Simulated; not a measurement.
```xyz
8

F     1.112   -0.409   -1.828
Ge   -0.247    0.207   -0.948
C     0.167   -0.169    0.979
F     0.308   -1.476    1.223
F    -0.836    0.278    1.758
F     1.287    0.440    1.385
H    -1.481   -0.586   -1.383
H    -0.311    1.716   -1.186
```

Charge 0, multiplicity 1.

**Question.** List the r2SCAN/def2-TZVPP orbital energies in eV. (An estimate is asked.)

**Answer.** The calculation gave: Occupied: -10835.69, -1350.74, -1200.80, -1200.78, -1200.77, -667.57, -667.54, -667.54, -665.91, -279.83, -168.98, -118.74, -118.65, -118.62, -35.00, -32.64, -32.64, -32.57, -31.96, -31.94, -31.88, -31.88, -30.03, -18.55, -15.95, -15.37, -15.36, -13.64, -12.01, -12.00, -11.31, -11.18, -10.90, -10.71, -10.39, -10.37, -9.14, -8.34. Lowest empty: -1.11, 0.05, 0.35, 0.71, 2.88, 3.42, 3.61, 4.55.
